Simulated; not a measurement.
Isomers of C2H6B2, relaxed with PBE0-D4/def2-TZVP; electronic energies, one conformer each and not always the lowest. Functionals use def2-TZVPP; CBS adds triple-zeta CCSD(T) − MP2 to the MP2 limit of def2-TZVPP and def2-QZVPP.

(1) Order them by energy at frozen-core CCSD(T)/CBS, lowest first. (An estimate is asked.)
A. `B/C=C/B`
B. `CC1BB1`
C. `BBC=C`
D. `BB1CC1`

(2) How do HF/CBS(def2), ωB97M-V, B3LYP, MP2/CBS(def2) place them (kJ/mol, against `B/C=C/B`)? (Best estimate.)

Answers

(1) A (0.0 kJ/mol), C (21.0 kJ/mol), D (36.4 kJ/mol), B (73.5 kJ/mol).

(2) The calculation gave: 
```csv
isomer,HF/CBS(def2),ωB97M-V,B3LYP,MP2/CBS(def2)
`BB1CC1`,69.9,23.3,31.9,31.9
`BBC=C`,27.3,19.0,17.6,26.8
`CC1BB1`,164.9,64.5,95.0,57.2
```

B3LYP here is the variant with VWN-RPA as its local correlation; programs differ in this.

Wall-clock times of runs on species here: PBE0-D4/def2-TZVP vibrational analysis (4 runs), 1.7 to 2 min each. They ran on 2 threads of AMD EPYC 7B13 or Arm Neoverse V1. Shared hosts; development build.
